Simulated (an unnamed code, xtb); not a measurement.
Stretching the Al1–H2 bond in AlH5O2 (SMILES O.[OH][AlH2]) (multiplicity 1 held, fragments rigid). Energies count from the point at 1.584 Å.
Geometry at that point (charge 0, multiplicity 1):
```xyz
8

Al     0.637    -0.338    -0.217
H      1.182    -1.614     0.547
H      1.637     0.673    -0.925
O     -0.979    -0.432    -0.868
H     -1.406    -1.254    -1.109
O     -0.127     0.916     1.163
H     -1.043     0.901     0.829
H      0.197     1.824     1.117
```

```json
[
 {"level": "GFN2-xTB", "energy at R = 5.068 Å (kcal/mol)": "107.47", "cost": "-"},
 {"level": "R-HF/cc-pV(D+d)Z", "energy at R = 5.068 Å (kcal/mol)": "153.93", "cost": "-"},
 {"level": "U-HF/cc-pV(D+d)Z", "energy at R = 5.068 Å (kcal/mol)": "72.86", "cost": "-"},
 {"level": "R-MP2/cc-pV(D+d)Z", "energy at R = 5.068 Å (kcal/mol)": "122.09", "cost": "-"},
 {"level": "U-MP2/cc-pV(D+d)Z", "energy at R = 5.068 Å (kcal/mol)": "86.13", "cost": "-"},
 {"level": "R-SCS-MP2/cc-pV(D+d)Z", "energy at R = 5.068 Å (kcal/mol)": "116.78", "cost": "-"},
 {"level": "U-SCS-MP2/cc-pV(D+d)Z", "energy at R = 5.068 Å (kcal/mol)": "88.92", "cost": "-"},
 {"level": "R-CCSD/cc-pV(D+d)Z", "energy at R = 5.068 Å (kcal/mol)": "96.87", "cost": "-"},
 {"level": "U-CCSD/cc-pV(D+d)Z", "energy at R = 5.068 Å (kcal/mol)": "89.63", "cost": "-"},
 {"level": "R-CCSD(T)/cc-pV(D+d)Z", "energy at R = 5.068 Å (kcal/mol)": "77.52", "cost": "-"},
 {"level": "U-CCSD(T)/cc-pV(D+d)Z", "energy at R = 5.068 Å (kcal/mol)": "89.55", "cost": "-"},
 {"level": "CASSCF(2,2)/cc-pV(D+d)Z", "energy at R = 5.068 Å (kcal/mol)": "81.24", "cost": "-"},
 {"level": "SC-NEVPT2 on CASSCF(2,2)/cc-pV(D+d)Z", "energy at R = 5.068 Å (kcal/mol)": "85.34", "cost": "×1"},
 {"level": "FIC-NEVPT4(SD) on CASSCF(2,2)/cc-pV(D+d)Z", "energy at R = 5.068 Å (kcal/mol)": "89.02", "cost": "×1"},
 {"level": "FIC-MRCISD on CASSCF(2,2)/cc-pV(D+d)Z", "energy at R = 5.068 Å (kcal/mol)": "88.08", "cost": "-"},
 {"level": "FIC-MRCISD+Q on CASSCF(2,2)/cc-pV(D+d)Z", "energy at R = 5.068 Å (kcal/mol)": "89.60", "cost": "×2"}
]
```

The rows run from 72.86 (U-HF/cc-pV(D+d)Z) to 153.93 kcal/mol (R-HF/cc-pV(D+d)Z). In cc-pV(D+d)Z the value moves U-HF 72.86, U-MP2 86.13, U-CCSD 89.63, U-CCSD(T) 89.55, a shift of 16.68 from U-HF to U-CCSD(T). At this length R-CCSD ends too high (96.87) and R-CCSD(T) too low (77.52), beside 89.55 from U-CCSD(T) and 89.60 from FIC-MRCISD+Q: this is a failure of coupled cluster on a closed-shell reference for a broken bond, not the bond's true energy.

R- and RO- levels are restricted; in cc, def2 and unpolarised 6-31G sets they are followed outwards from rest. U- levels take the lowest unrestricted solution at each point, which mixes spins at long bonds. Active spaces are followed from a long bond inwards. Curves can end on different states.

Cores are frozen in the correlated methods.

Doubts at one or more of the structures used: a restricted determinant that unrestricted orbitals would lower (R-HF/cc-pV(D+d)Z, R-MP2/cc-pV(D+d)Z, R-SCS-MP2/cc-pV(D+d)Z, R-CCSD/cc-pV(D+d)Z, R-CCSD(T)/cc-pV(D+d)Z); a spin-contaminated determinant (U-HF/cc-pV(D+d)Z, U-MP2/cc-pV(D+d)Z, U-SCS-MP2/cc-pV(D+d)Z, U-CCSD/cc-pV(D+d)Z, U-CCSD(T)/cc-pV(D+d)Z); other coupled-cluster roots lie near (R-CCSD/cc-pV(D+d)Z, R-CCSD(T)/cc-pV(D+d)Z); T1 above 0.05 (R-CCSD/cc-pV(D+d)Z, R-CCSD(T)/cc-pV(D+d)Z).

The values were computed with the unnamed code with Gaussian orbitals; xtb for the GFN methods. Values without a source in brackets are computed. The GFN methods have no spin term and hold the electronic entropy of 300 K.

Costs are rough ratios of core time to FIC-NEVPT4(SD) on CASSCF(2,2)/cc-pV(D+d)Z (about 4 s over the structures, on one shared machine); a dash marks a level with no comparable run of its own.
